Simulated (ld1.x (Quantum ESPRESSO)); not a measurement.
Scattering properties, TM potential for U

| Quantity | Value |
| --- | --- |
| Element | U (Z = 92) |
| Generator | ld1.x (Quantum ESPRESSO) 7.5 |
| Type | norm-conserving Troullier–Martins (Kleinman–Bylander form) |
| Functional | PBE |
| Relativity | scalar-relativistic |
| Frozen core | [Rn] |
| Valence charge | 6 |
| Reference configuration | 5f3 6d2 7s1 7p0 |
| Partial waves | 7s (bound): rc 3.85 bohr; 7p (bound, empty): rc 4.20 bohr; 6d (bound): rc 3.60 bohr; 5f (bound): rc 1.60 bohr |
| Local potential | all-electron potential smoothed inside 1.50 bohr (lloc = -1) |
| Core correction | Bessel-smoothed model core inside 0.75 bohr |

The phase is arctan(r·u′/u) with u = r·R(r), unwrapped; energies in Ry, scanned from -2 to 5 Ry. A pole is an energy at which the radial function vanishes at the test radius. The pseudo phase is shifted by a multiple of π to meet the all-electron one at the reference energy, and phase errors are pseudo minus all-electron; the curves can meet again beyond the range given. Levels narrower than the energy grid can be missing from the lists of poles. n/a: not evaluated, since a narrow level or a reset projector energy made the automatic matching unsafe.

| channel | radius (bohr) | reference energy (Ry) | poles, all-electron | poles, pseudo | unbroken range about the reference energy with phases within 0.05 rad | phase error 1 Ry above the reference energy (rad) |
| --- | --- | --- | --- | --- | --- | --- |
| s | 4.52 | -0.29 | 0.20, 3.15 | 0.20, 2.69 | below 1.0 | -0.012 |
| p | 4.52 | -0.08 | 0.95, 4.22 | 0.04, 1.08, 4.17 | n/a | n/a |
| d | 4.52 | -0.14 | 0.06, 2.24 | 0.06, 1.94, 3.25 | below 0.7 | -0.129 |
| f | 4.52 | -0.19 | -0.17, 1.60, 4.29 | -0.17, 1.61, 4.33 | below 2.7 | +0.004 |

Note: ghost states, extra bound levels that the all-electron valence spectrum of the same l lacks: s at -223.4 eV, p at -124.8 eV, s at -32.5 eV. A true bound ghost makes a file unfit for plane-wave use.

Phases in the p channel:

```tsv
E (Ry)	all-electron	pseudo
-2.00	1.396	-1.740
-1.52	-1.745	-1.770
-1.04	-1.812	-1.822
-0.56	-1.934	-1.945
-0.08	-2.622	-2.622
0.40	-4.449	-7.530
0.88	-4.693	-7.803
1.36	-4.803	-7.911
1.84	-4.947	-8.025
2.32	-5.736	-8.425
2.80	-7.540	-10.590
3.28	-7.740	-10.873
3.76	-7.812	-10.954
4.24	-7.856	-11.002
4.72	-7.894	-11.044
```

The phases are scanned on a grid, which can step over a narrow ghost, so a range of agreement may be shorter than given.

Run time: the calculation behind this took 3.1 s (wall time) on one thread (processor not recorded).
